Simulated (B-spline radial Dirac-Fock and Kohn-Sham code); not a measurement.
**Magnetic form factor of the 4d shell of Cf⁵⁴⁺**

System: californium as Cf⁵⁴⁺, [Kr] 4d8.

Calculated with a B-spline atomic structure program, using relativistic Hartree-Fock (Dirac-Fock) wave functions, averaged over the configuration. ⟨j_K⟩ is the integral of the 4d radial density with the spherical Bessel function j_K(4πsr), s = sin θ/λ.

```
s (Å⁻¹)    ⟨j0⟩    ⟨j2⟩    ⟨j4⟩
      0  1.0000  0.0000  0.0000
   0.08  0.9955  0.0018  0.0000
    0.1  0.9930  0.0028  0.0000
   0.12  0.9900  0.0040  0.0000
   0.14  0.9864  0.0054  0.0000
   0.17  0.9800  0.0080  0.0000
    0.2  0.9724  0.0110  0.0000
   0.24  0.9605  0.0157  0.0001
   0.29  0.9428  0.0226  0.0002
   0.35  0.9177  0.0324  0.0004
   0.42  0.8834  0.0456  0.0008
   0.51  0.8323  0.0648  0.0017
   0.61  0.7680  0.0883  0.0033
   0.73  0.6832  0.1178  0.0063
   0.88  0.5708  0.1542  0.0123
   1.05  0.4433  0.1903  0.0222
   1.27  0.2921  0.2230  0.0397
   1.52  0.1545  0.2359  0.0640
```

Radial moments of the shell: ⟨r²⟩ = 0.09465, ⟨r⁴⟩ = 0.01310, ⟨r⁶⟩ = 0.002379 in powers of bohr.
